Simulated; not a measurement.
All-electron atom: Sn XXXIII in [Ar]. Calculated with a radial shooting solver on a logarithmic mesh with Libxc functionals: scalar-relativistic Kohn-Sham, r2SCAN, spin-unpolarised, spherical densities, finite nucleus; meta-GGA in the generalised Kohn-Sham scheme; Fermi nuclear charge, rms radius 4.6519 fm.

Unscreened Slater integrals over Kohn-Sham orbitals (hartree). Empty in this configuration: 3d.

integral     value
F0(3p,3p)   2.9826
F2(3p,3p)   1.5035
F0(3p,3s)   2.9378
G1(3p,3s)   1.9092
F0(3p,2p)   3.9520
F2(3p,2p)  0.98818
G0(3p,2p)  0.39251
G2(3p,2p)  0.43100
F0(3p,2s)   3.8378
G1(3p,2s)  0.31064
F0(3p,3d)   3.1266
F2(3p,3d)   1.5084
G1(3p,3d)   1.6102
G3(3p,3d)   1.0785
F0(3s,3s)   2.9021
F0(3s,2p)   3.8054
G1(3s,2p)  0.38540
F0(3s,2s)   3.7266
G0(3s,2s)  0.30870
F0(3s,3d)   3.0770
G2(3s,3d)   1.2111
F0(2p,2p)   8.4071
F2(2p,2p)   3.9940
F0(2p,2s)   7.7170
G1(2p,2s)   4.3865
F0(2p,3d)   4.2779
F2(2p,3d)   1.2795
G1(2p,3d)   1.1868
G3(2p,3d)  0.68395
F0(2s,2s)   7.2808
F0(2s,3d)   4.2253
G2(2s,3d)   1.1031
F0(3d,3d)   3.3722
F2(3d,3d)   1.7411
F4(3d,3d)   1.1258

The calculation behind this needed 0.07 s (wall time) on one thread (processor not recorded).
